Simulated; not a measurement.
Reactions of `[NH2][Al]([NH2])[SiH2][SiH3]`.

Calculated with an electronic-structure code (gas phase, PBE0-D4/def2-TZVP geometries, no zero-point term in ΔE). CBS: MP2 limit from def2 TZ/QZ plus the TZ coupled-cluster correction, frozen cores. This one scheme is used for every species. DFT in def2-TZVPP. Elements past krypton have def2 core potentials. For Ga, I outer-core shells are correlated without core-valence functions, which leaves a few kJ/mol of doubt a bond. Scalar relativity is left out up to krypton. Each species was taken in one conformer, which may not be the lowest.

```
                                                                                     reaction  HF/CBS(def2) (eV)  MP2/CBS(def2) (eV)  r2SCAN-D4 (eV)  PBE-D4 (eV)
                           `[NH2][Al]([NH2])[SiH2][SiH3]` + H₂ → `[NH2][AlH][NH2]` + disilane              -0.40               -0.01            0.04         0.13
                  `[NH2][Al]([NH2])[SiH2][SiH3]` + CH₄ → `[CH3][Al]([NH2])[SiH2][SiH3]` + NH₃               1.06                0.98            0.96         0.88
             `[NH2][Al]([NH2])[SiH2][SiH3]` + `O=CO` → `O=CO[SiH2][SiH3]` + `[NH2][AlH][NH2]`              -0.84               -0.68           -0.53        -0.36
                   `[NH2][Al]([NH2])[SiH2][SiH3]` + CH₃OH → `C[O][Al]([NH2])[NH2]` + disilane              -1.40               -1.19           -1.10        -0.89
          `[NH2][Al]([NH2])[SiH2][SiH3]` + `CCI` → `[SiH3][SiH2]I` + `C[CH2][Al]([NH2])[NH2]`              -1.08               -1.06           -0.94        -0.82
                     `[NH2][Al]([NH2])[SiH2][SiH3]` + H₂S → `[NH2][Al]([NH2])[SH]` + disilane              -1.14               -1.04           -0.95        -0.80
`[NH2][Al]([NH2])[SiH2][SiH3]` + `[NH2][GaH2]` → `[NH2][GaH][SiH2][SiH3]` + `[NH2][AlH][NH2]`              -0.11               -0.16           -0.10        -0.08
```

Problem. Give the CCSD(T)/CBS values in the same order. (Estimate.)

Solution. The calculation gave: -0.02, 0.95, -0.61, -1.12, -0.95, -0.96, -0.13 eV.

Largest T1 diagnostic: 0.016, for `O=CO`.

Wall times of runs on species here (2 to 15 atoms): PBE-D4/def2-TZVPP single point (18 runs), 0.1 to 3.2 s each on 2 to 4 threads, plus one NVIDIA H100 GPU for one of the runs; PBE0-D4/def2-TZVP vibrational analysis (16 runs), 0.15 s to 2.9 min each on 2 to 4 threads. They ran on various AMD EPYC, Arm Neoverse and Intel Xeon processors (where recorded). Some hosts and some GPUs were shared, so the times are rough. The program was a development build.
